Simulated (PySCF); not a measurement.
Species: `C#CC[P@@H](=S)c1ccsc1`. The columns A, B, C and D hold Mulliken, IAO, Hirshfeld and ESP-fitted charges (e) of one PBE0/pcSseg-1 density (PySCF), in a shuffled order. Coordinates in Å (GFN2-xTB); the density's dipole moment is (-0.90, 3.55, -1.58) D.

```tsv
atom	x	y	z	A	B	C	D
C1	1.520	2.269	-0.836	-0.477	-0.110	-0.325	-0.239
C2	1.789	1.293	-0.196	+0.042	-0.046	+0.139	-0.033
C3	2.047	0.094	0.557	-0.082	-0.093	-0.323	-0.495
P4	0.942	-1.297	0.022	+0.044	+0.326	+0.534	+0.981
S5	1.084	-2.887	1.105	-0.350	-0.315	-0.372	-0.589
C6	-0.703	-0.573	-0.128	+0.101	-0.079	-0.375	-0.283
C7	-1.645	-0.581	0.934	-0.134	-0.067	+0.032	-0.169
C8	-2.807	0.022	0.589	-0.293	-0.076	-0.265	-0.314
S9	-2.782	0.603	-1.031	+0.094	+0.128	+0.283	+0.369
C10	-1.185	0.029	-1.253	-0.262	-0.072	-0.214	-0.302
H11	1.314	3.140	-1.383	+0.325	+0.094	+0.048	+0.204
H12	3.082	-0.245	0.430	+0.125	+0.068	+0.199	+0.191
H13	1.864	0.253	1.627	+0.133	+0.066	+0.199	+0.192
H14	1.293	-1.410	-1.331	+0.111	+0.003	+0.076	-0.052
H15	-1.447	-1.031	1.891	+0.166	+0.055	+0.103	+0.178
H16	-3.688	0.163	1.183	+0.234	+0.060	+0.137	+0.180
H17	-0.686	0.171	-2.191	+0.224	+0.056	+0.125	+0.180
```

Problem. Which column most likely holds the ESP-fitted charges?

Solution. A. Σ q r misses the density's dipole by 0.11 D (A), 0.84 D (B), 1.91 D (D), 3.26 D (C). Charges fitted to the outside potential are the only set here that is tied to the molecule's multipoles.

Problem. And the Hirshfeld charges?

Solution. B. The mean sizes are 0.101 e (B), 0.188 e (A), 0.221 e (C), 0.291 e (D), and Hirshfeld charges are commonly the smallest of these schemes.

As computed, A = ESP-fitted, B = Hirshfeld, C = Mulliken, D = IAO. Hydrogens on carbon: ESP-fitted +0.12 to +0.33, Hirshfeld +0.05 to +0.09, Mulliken +0.05 to +0.20, IAO +0.18 to +0.20 e.

The Hirshfeld scheme divides the density at each point in proportion to the densities of the neutral, spherically averaged free atoms. The Mulliken scheme counts on each atom the diagonal of the density matrix times the overlap matrix over that atom's basis functions.

Isolated species at its GFN2-xTB geometry (one conformer only).

Conformer computed: `[CH:1]#[C:2][CH2:3][P@@H:4](=[S:5])[c:6]1[cH:7][cH:8][s:9][cH:10]1`: C2–C3–P4–S5 -174°, C3–P4–C6–C7 -93°.

Timing: the PBE0/pcSseg-1 NMR shielding run behind this (17 atoms in its input) needed 1.9 min (wall time) on one thread (processor not recorded).
